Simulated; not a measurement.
Worked example: C4H9Cl + SnCl3 → C4H9 + SnCl4

Species: C4H9Cl (2-chlorobutane) `CCC(C)Cl`, singlet; SnCl3 `[Cl][Sn]([Cl])[Cl]`, doublet; C4H9 (2-butyl radical) `C[CH]CC`, doublet; SnCl4 (tin tetrachloride) `[Cl][Sn]([Cl])([Cl])[Cl]`, singlet. A radical takes Cl: the energy is the difference in strength between the C–Cl bond broken and the Sn–Cl bond made.

Shapes, held fixed at every level: PBE0-D4/def2-TZVP. Flexible molecules stand in one conformer, not always the lowest. Programs: an electronic-structure code. Electronic energies: no zero-point or thermal term.

At CCSD(T)/def2-TZVPP; 1 Eh = 2625.50 kJ/mol:

| species | energy (Eh) |
| --- | --- |
| C4H9Cl | -617.289604 |
| SnCl3 | -1592.950059 |
| C4H9 | -157.487836 |
| SnCl4 | -2052.746540 |

**Question.** Work out ΔE of the reaction at this level.

**Answer.** 
1. Products less reactants: (-157.487836) + (-2052.746540) − [(-617.289604) + (-1592.950059)] = 0.005287 Eh = +13.9 kJ/mol.

Other levels give +4.1 (r2SCAN0-D4/def2-TZVPP) to +53.0 kJ/mol (SPW92/def2-TZVPP). No measured value is set beside it here. Open shells run unrestricted. For atoms past krypton def2 sets carry core potentials with scalar relativity. Outer-core shells of Sn are correlated in most correlated rows, in sets that cover them unevenly.

Timing: 35 timed runs behind this (inputs of 4 to 14 atoms) needed 0.9 s to 24 min of wall time each (median 5.5 s), on 4 threads of Arm Neoverse V1 or Arm Neoverse V2 (where recorded). Some hosts were shared, so the times are rough. The program was a development build.
